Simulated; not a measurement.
Molecule: bis(ethenyl)-methylborane, C₅H₉B, net charge 0, singlet state. SMILES: C=CB(C)C=C

Atoms: C1, C2, B3, C4, C5, C6, H7, H8, H9, H10, H11, H12, H13, H14, H15. Bonds: C1-C2, C1-H7, C1-H8, C2-B3, C2-H9, B3-C4, B3-C5, C4-H10, C4-H11, C4-H12, C5-C6, C5-H13, C6-H14, C6-H15.

Optimised bond lengths (Å) and angles (degrees) at several levels: PBE/def2-TZVP with the program; r2SCAN/def2-TZVP with the program; B3LYP-D3(BJ)/def2-TZVP with the program; PBE0/def2-TZVP with the program; wB97X-V/def2-TZVP with the program.

```
coordinate  PBE/def2-TZVP  r2SCAN/def2-TZVP  B3LYP-D3(BJ)/def2-TZVP  PBE0/def2-TZVP  wB97X-V/def2-TZVP
----------  -------------  ----------------  ----------------------  --------------  -----------------
C1-C2               1.346             1.339                   1.337           1.335                  ?
C1-H7               1.094             1.087                   1.085           1.087                  ?
C1-H8               1.094             1.086                   1.084           1.086                  ?
C2-B3               1.560             1.556                   1.555           1.556                  ?
C2-H9               1.098             1.091                   1.088           1.090              1.090
B3-C4               1.575             1.570                   1.572           1.569                  ?
B3-C5               1.565             1.560                   1.559           1.560                  ?
C4-H10              1.098             1.091                   1.090           1.091                  ?
C2-C1-H7            122.6             122.5                   122.5           122.5                  ?
C2-C1-H8            121.6             121.6                   121.7           121.7                  ?
H7-C1-H8            115.8             115.9                   115.8           115.9              115.9
C1-C2-B3            124.2             124.0                   124.2           123.8                  ?
C1-C2-H9            115.9             115.9                   116.1           116.1                  ?
```

Question: Fill in the missing entries.

Answer: 
- C1-C2, wB97X-V/def2-TZVP: 1.336
- C1-H7, wB97X-V/def2-TZVP: 1.088
- C1-H8, wB97X-V/def2-TZVP: 1.087
- C2-B3, wB97X-V/def2-TZVP: 1.564
- B3-C4, wB97X-V/def2-TZVP: 1.576
- B3-C5, wB97X-V/def2-TZVP: 1.568
- C4-H10, wB97X-V/def2-TZVP: 1.092
- C2-C1-H7, wB97X-V/def2-TZVP: 122.3
- C2-C1-H8, wB97X-V/def2-TZVP: 121.8
- C1-C2-B3, wB97X-V/def2-TZVP: 123.5
- C1-C2-H9, wB97X-V/def2-TZVP: 116.2
